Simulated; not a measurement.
Question: Charge is removed step by step from the 6p level of Fm12+, starting from [Hg] 5f6 6p2. All-electron calculation, scalar-relativistic Kohn-Sham, r2SCAN, spin-unpolarised, spherical densities, finite nucleus; meta-GGA in the generalised Kohn-Sham scheme; Fermi nuclear charge, rms radius 5.89 fm (estimated from 0.836 A^(1/3) + 0.57 fm). Program: a radial shooting solver on a logarithmic mesh with Libxc functionals. At the starting occupation the eigenvalue is -200.05 eV. Estimate the energy to remove one whole electron from this level, the eigenvalue at the end, and how far E(n) bends from a straight line.

Answer: Delta-SCF 208.35 eV; final eigenvalue -217.00 eV; the deviation from the straight line is -2.118 eV at 0.5 electron removed, the largest on the grid computed. Slater's transition state (half an electron removed) gives 208.50 eV. Integrating minus the eigenvalue over the occupation (Janak's theorem) gives 208.51 eV. In this scalar-relativistic scheme the density is built from large components alone, so the theorem holds only approximately. The mean slope of the eigenvalue, de/dn, is 17.0 eV per electron.

Run times: 11 timed runs behind this needed 0.17 to 0.18 s of wall time each (median 0.17 s), on one thread (processor not recorded).
